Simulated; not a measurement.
Input (B3LYP-D3(BJ)/def2-TZVP):

Input:
```yaml
crystal:
  periodic: [false, false, false]
  atoms:
    - {symbol: C, position_ang: [-0.92786472, 0.04246002, 0.36385312]}
    - {symbol: C, position_ang: [0.56039619, -0.04567855, 0.08275262]}
    - {symbol: Cl, position_ang: [1.20024293, -1.57824921, 0.71781243]}
    - {symbol: Cl, position_ang: [1.41063057, 1.26536894, 0.93000896]}
    - {symbol: Cl, position_ang: [-1.62579134, -1.28305657, -0.68587554]}
    - {symbol: Cl, position_ang: [-1.41456699, 1.60035420, -0.46288018]}
    - {symbol: H, position_ang: [0.88749237, 0.00803511, -0.96548231]}
basis:
  gaussian:
    orbitals: def2-TZVP
hamiltonian:
  xc: b3lyp
  dispersion: d3bj
total_charge: -1
relax: {f_tol: 0.002, max_steps: 150}
```

End of the output:

```
1456 factors; their error is unknown
mean field: 1.61 GiB planned
mean field -52184.69197571 eV, -1917.7520580526 hartree, gradient 1.3e-5 eV, S^2 0.000000; 0 other end points of the search recorded, 0 dependent functions left out
the calculation of the forces begins
reference -52184.69225083 eV, -1917.7520681633 hartree; 41, 41 occupied and 175, 175 virtual orbitals, 1456 factors
relax step   7: F+E_penalty+E_count = -52185.21405236 eV  Δ(F+E_penalty+E_count) = -2.051e-5 eV  max|allowed force component| = 2.718e-3 eV/Å  Δτ_max = 0.0017 Å  (37 SCF iters, accepted)
these checks for a lower state are left out or cut short: starts, cluster_reference, orbital_swaps, neighbouring_geometries, increment
integrals: 0.19 GiB planned
1456 factors; their error is unknown
mean field: 1.61 GiB planned
mean field evaluation 64: about -52184.6920 eV, gradient 1.3e-4 eV
mean field -52184.69197928 eV, -1917.7520581837 hartree, gradient 1.3e-5 eV, S^2 0.000000; 0 other end points of the search recorded, 0 dependent functions left out
the calculation of the forces begins
reference -52184.69225440 eV, -1917.7520682945 hartree; 41, 41 occupied and 175, 175 virtual orbitals, 1456 factors
relax step   8: F+E_penalty+E_count = -52185.21405260 eV  Δ(F+E_penalty+E_count) = -2.356e-7 eV  max|allowed force component| = 1.069e-3 eV/Å  Δτ_max = 0.0002 Å  (37 SCF iters, accepted)
integrals: 0.19 GiB planned
1456 factors; their error is unknown
mean field: 1.61 GiB planned
mean field -52184.69197928 eV, -1917.7520581837 hartree, gradient 1.3e-5 eV, S^2 0.000000; 1 other end points of the search recorded, 0 dependent functions left out
the calculation of the forces begins
reference -52184.69225440 eV, -1917.7520682945 hartree; 41, 41 occupied and 175, 175 virtual orbitals, 1456 factors
Total energy: -52185.21432772 eV, -1917.7712541351 hartree
Atom 0 at    -0.931256     0.041066     0.392610 Å, force    -0.000739     0.000007     0.000260 eV/Å
Atom 1 at     0.550640    -0.045568     0.091625 Å, force     0.001069    -0.000053    -0.000642 eV/Å
Atom 2 at     1.231502    -1.617118     0.714667 Å, force    -0.000100     0.000103    -0.000044 eV/Å
Atom 3 at     1.446863     1.298217     0.935719 Å, force    -0.000046    -0.000010     0.000028 eV/Å
Atom 4 at    -1.650262    -1.308164    -0.715102 Å, force    -0.000111    -0.000036    -0.000004 eV/Å
Atom 5 at    -1.433144     1.631648    -0.492012 Å, force    -0.000042     0.000013    -0.000033 eV/Å
Atom 6 at     0.876196     0.009153    -0.947317 Å, force    -0.000031    -0.000023     0.000434 eV/Å
Dipole moment:     0.598923    -0.032070    -0.160221 e Å
```
